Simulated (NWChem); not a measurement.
```
                  SMILES          formula  geometry optimised at
-  ---------------------  ---------------  ---------------------
A                 N[Si]F  SiNH2F, singlet          PBE0/def2-SVP
B  [CH3][Ga]([CH3])[CH3]           C3H9Ga          PBE0/def2-SVP
C                 [SiH]S   SiH2S, singlet    PBE-D3(BJ)/def2-SVP
D          C[C@@H](Cl)Br         C2H4BrCl          PBE0/def2-SVP
```

**Question.** Rank by dipole moment, lowest first, as NWChem gives it at BLYP/def2-SVP. Flexible species stand in one conformer each, which need not be the lowest.

**Answer.** B (0.00 D), C (0.81 D), D (1.75 D), A (2.50 D)
